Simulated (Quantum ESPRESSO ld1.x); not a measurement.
The numbers below are computed, except where a source is named.
Q: All-electron atom: Pa44+ in [Kr] 4d10 4f1. Code: ld1.x of Quantum ESPRESSO 7.5. Model: scalar-relativistic Kohn-Sham, LDA (Slater exchange, VWN5 correlation), spin-polarised, spherical densities, point nucleus; open shells are filled with parallel spins first. Some entries of the table are withheld. Estimate them.

orbital,occ.,eigenvalue (hartree),<r> (bohr),r(max) (bohr)
1s down,1,-4223.16,0.01387,0.0083
1s up,1,-4223.16,0.01387,0.0083
2s up,1,-844.654,0.05825,0.049
2s down,1,-844.650,0.05825,0.049
2p up,3,-716.070,0.05414,0.042
2p down,3,-716.066,0.05414,0.042
3s up,1,-265.260,0.1495,0.139
3s down,1,-265.192,0.1495,0.139
3p up,3,-229.347,0.1532,0.141
3p down,3,-229.277,0.1531,0.141
3d up,5,-198.124,0.1390,0.116
3d down,5,-198.068,0.1390,0.116
4s up,1,-113.225,0.3080,0.299
4s down,1,-113.136,0.3081,0.299
4p up,3,-100.510,0.3248,0.316
4p down,3,-100.427,0.3249,0.316
4d up,5,-88.2777,0.3258,0.314
4d down,5,-88.1953,0.3259,0.314
4f up,1,-76.6654,0.3022,(1)
4f down,0,-76.5669,0.3023,(2)
5s up,0,-61.8352,0.5445,(3)
5s down,0,-61.7952,0.5447,(4)
5p up,0,-56.3601,0.5754,(5)
5p down,0,-56.3241,0.5757,(6)

A: 
(1) 4f up r(max) (bohr): 0.259
(2) 4f down r(max) (bohr): 0.259
(3) 5s up r(max) (bohr): 0.554
(4) 5s down r(max) (bohr): 0.554
(5) 5p up r(max) (bohr): 0.586
(6) 5p down r(max) (bohr): 0.591

The run behind this took 0.93 s of wall time on one thread (processor not recorded).
